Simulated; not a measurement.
`[NH2][GaH][CH]=O` + `CCN` → `O=[CH][GaH2]` + `CC(N)N`  (formal exchange of groups at a Ga–N bond)

Gas-phase electronic energies from the program, PBE0-D4/def2-TZVP geometries. CCSD(T)/CBS adds triple-zeta CCSD(T) − MP2 to the extrapolated MP2 energy (def2 sets, frozen cores). Functionals use def2-TZVPP. B3LYP here is the variant with VWN-RPA as its local correlation; programs differ in this. HSE06 is defined as in plane-wave codes. For Ga outer-core shells are correlated without core-valence functions, which leaves a few kJ/mol of doubt a bond. Scalar relativity is left out up to krypton. Each species was taken in one conformer, which may not be the lowest.

`[NH2][GaH][CH]=O`:

```xyz
8

N     0.985    0.490   -1.096
Ga   -0.614    0.467   -0.259
C    -0.562   -0.833    1.301
O     0.456   -1.440    1.523
H     1.749   -0.086   -0.784
H     1.223    1.046   -1.899
H    -1.794    1.364   -0.752
H    -1.444   -1.007    1.966
```

`CCN`:

```xyz
10

C     0.783   -0.084   -0.729
C    -0.103   -0.461    0.449
N    -1.145    0.494    0.788
H     1.540   -0.849   -0.922
H     1.302    0.861   -0.540
H     0.190    0.038   -1.640
H     0.514   -0.611    1.340
H    -0.584   -1.425    0.253
H    -1.760    0.640   -0.005
H    -0.738    1.396    1.006
```

`O=[CH][GaH2]`:

Z-matrix (Å, degrees):
```
C
Ga 1 2.014
O 1 1.210 2 111.7
H 1 1.116 2 129.3 3 180.0
H 2 1.566 1 118.4 3 85.2
H 2 1.566 1 118.4 3 -85.2
```

`CC(N)N`:

Cartesian coordinates in Å:
```
C -0.321 -0.541 1.079
C -0.163 0.321 -0.164
N -0.371 -0.374 -1.420
N 1.190 0.840 -0.209
H -0.168 0.041 1.994
H -1.324 -0.972 1.122
H 0.412 -1.352 1.063
H -0.927 1.117 -0.129
H 0.281 -1.150 -1.482
H -1.309 -0.750 -1.470
H 1.294 1.448 -1.012
H 1.406 1.371 0.625
```

```json
{"level": "LDA (SPW92)", "ΔE (kJ/mol)": "95.9", "difference from CCSD(T)/CBS": "-14.1"}
{"level": "PBE-D4", "ΔE (kJ/mol)": "101.9", "difference from CCSD(T)/CBS": "-8.1"}
{"level": "revPBE-D4", "ΔE (kJ/mol)": "97.9", "difference from CCSD(T)/CBS": "-12.1"}
{"level": "BLYP-D4", "ΔE (kJ/mol)": "106.9", "difference from CCSD(T)/CBS": "-3.1"}
{"level": "r2SCAN-D4", "ΔE (kJ/mol)": "105.0", "difference from CCSD(T)/CBS": "-5.0"}
{"level": "B97M-V", "ΔE (kJ/mol)": "96.0", "difference from CCSD(T)/CBS": "-14.0"}
{"level": "PBE0-D4", "ΔE (kJ/mol)": "101.0", "difference from CCSD(T)/CBS": "-9.0"}
{"level": "B3LYP-D4", "ΔE (kJ/mol)": "106.5", "difference from CCSD(T)/CBS": "-3.5"}
{"level": "r2SCANh-D4", "ΔE (kJ/mol)": "104.6", "difference from CCSD(T)/CBS": "-5.4"}
{"level": "r2SCAN0-D4", "ΔE (kJ/mol)": "103.8", "difference from CCSD(T)/CBS": "-6.2"}
{"level": "HSE06-D4", "ΔE (kJ/mol)": "101.1", "difference from CCSD(T)/CBS": "-8.9"}
{"level": "BHLYP-D4", "ΔE (kJ/mol)": "105.5", "difference from CCSD(T)/CBS": "-4.5"}
{"level": "CAM-B3LYP-D4", "ΔE (kJ/mol)": "105.5", "difference from CCSD(T)/CBS": "-4.5"}
{"level": "ωB97X-V", "ΔE (kJ/mol)": "101.6", "difference from CCSD(T)/CBS": "-8.4"}
{"level": "ωB97M-V", "ΔE (kJ/mol)": "101.9", "difference from CCSD(T)/CBS": "-8.1"}
{"level": "B2PLYP", "ΔE (kJ/mol)": "109.8", "difference from CCSD(T)/CBS": "-0.2"}
{"level": "PBE-QIDH", "ΔE (kJ/mol)": "104.6", "difference from CCSD(T)/CBS": "-5.4"}
{"level": "PBE", "ΔE (kJ/mol)": "102.9", "difference from CCSD(T)/CBS": "-7.1"}
{"level": "revPBE", "ΔE (kJ/mol)": "104.8", "difference from CCSD(T)/CBS": "-5.2"}
{"level": "BLYP", "ΔE (kJ/mol)": "109.7", "difference from CCSD(T)/CBS": "-0.3"}
{"level": "r2SCAN", "ΔE (kJ/mol)": "105.3", "difference from CCSD(T)/CBS": "-4.7"}
{"level": "PBE0", "ΔE (kJ/mol)": "101.7", "difference from CCSD(T)/CBS": "-8.3"}
{"level": "r2SCAN0", "ΔE (kJ/mol)": "104.0", "difference from CCSD(T)/CBS": "-6.0"}
{"level": "HSE06", "ΔE (kJ/mol)": "101.7", "difference from CCSD(T)/CBS": "-8.3"}
{"level": "CAM-B3LYP", "ΔE (kJ/mol)": "106.1", "difference from CCSD(T)/CBS": "-3.9"}
{"level": "LC-ωPBE", "ΔE (kJ/mol)": "104.4", "difference from CCSD(T)/CBS": "-5.6"}
{"level": "RPA@PBE/def2-TZVPP", "ΔE (kJ/mol)": "103.9", "difference from CCSD(T)/CBS": "-6.1"}
{"level": "MP2/def2-SVP", "ΔE (kJ/mol)": "104.3", "difference from CCSD(T)/CBS": "-5.7"}
{"level": "CCSD/def2-SVP", "ΔE (kJ/mol)": "99.4", "difference from CCSD(T)/CBS": "-10.6"}
{"level": "CCSD(T)/def2-SVP", "ΔE (kJ/mol)": "99.4", "difference from CCSD(T)/CBS": "-10.6"}
{"level": "HF/def2-TZVPP", "ΔE (kJ/mol)": "101.4", "difference from CCSD(T)/CBS": "-8.6"}
{"level": "MP2/def2-TZVPP", "ΔE (kJ/mol)": "111.8", "difference from CCSD(T)/CBS": "1.8"}
{"level": "SCS-MP2/def2-TZVPP", "ΔE (kJ/mol)": "110.0", "difference from CCSD(T)/CBS": "0.0"}
{"level": "CCSD/def2-TZVPP", "ΔE (kJ/mol)": "106.8", "difference from CCSD(T)/CBS": "-3.2"}
{"level": "CCSD(T)/def2-TZVPP", "ΔE (kJ/mol)": "107.0", "difference from CCSD(T)/CBS": "-3.0"}
{"level": "MP2/def2-QZVPP", "ΔE (kJ/mol)": "113.4", "difference from CCSD(T)/CBS": "3.4"}
{"level": "SCS-MP2/def2-QZVPP", "ΔE (kJ/mol)": "111.3", "difference from CCSD(T)/CBS": "1.3"}
{"level": "HF/CBS(def2)", "ΔE (kJ/mol)": "101.1", "difference from CCSD(T)/CBS": "-8.9"}
{"level": "MP2/CBS(def2)", "ΔE (kJ/mol)": "114.7", "difference from CCSD(T)/CBS": "4.7"}
{"level": "CCSD/CBS(def2)", "ΔE (kJ/mol)": "109.8", "difference from CCSD(T)/CBS": "-0.2"}
{"level": "CCSD(T)/CBS", "ΔE (kJ/mol)": "110.0", "difference from CCSD(T)/CBS": "0"}
```

(1) What do rigid-rotor, harmonic-oscillator terms from PBE0-D4/def2-TZVP frequencies (298.15 K, 1 bar) make of the CCSD(T)/CBS value? (An estimate is asked.)

Largest T1 diagnostic among the species: 0.017.

Results:

(1) Computed: ΔZPE = -5.9 kJ/mol, ΔH = +103.2 kJ/mol, ΔS = -7 J/(mol·K), ΔG = +105.4 kJ/mol.

From BLYP to BHLYP (50 % exact exchange), in def2-TZVPP and without D4, ΔE moves by −4.3 kJ/mol. At CCSD(T), def2-SVP lies −10.6 kJ/mol from the extrapolated value and def2-TZVPP −3.0 kJ/mol. In def2-TZVPP, CCSD(T) changes the Hartree–Fock value by +5.6 kJ/mol (the triples alone add +0.2 kJ/mol) and MP2 changes it by +10.3 kJ/mol.

CCSD(T)/CBS has its own doubt, a few kJ/mol and more with outer-core shells, so smaller differences from it don't rank the levels.

Wall-clock times of runs on species here (6 to 12 atoms): revPBE-D4/def2-TZVPP single point (4 runs), 0.9 to 3.1 s each; LC-wPBE/def2-TZVPP single point (3 runs), 2.1 to 4.1 s each; B3LYP-D4/def2-TZVPP single point (4 runs), 1.6 to 6.5 s each; r2SCAN0-D4/def2-TZVPP single point (4 runs), 1.7 to 6 s each; wB97M-V/def2-TZVPP single point (4 runs), 4.1 to 14 s each; PBE0-D4/def2-TZVP vibrational analysis (4 runs), 47 s to 3.5 min each. They ran on 2 threads of various Arm Neoverse and Intel Xeon processors (where recorded). Some hosts were shared with other jobs. The program was a development build.
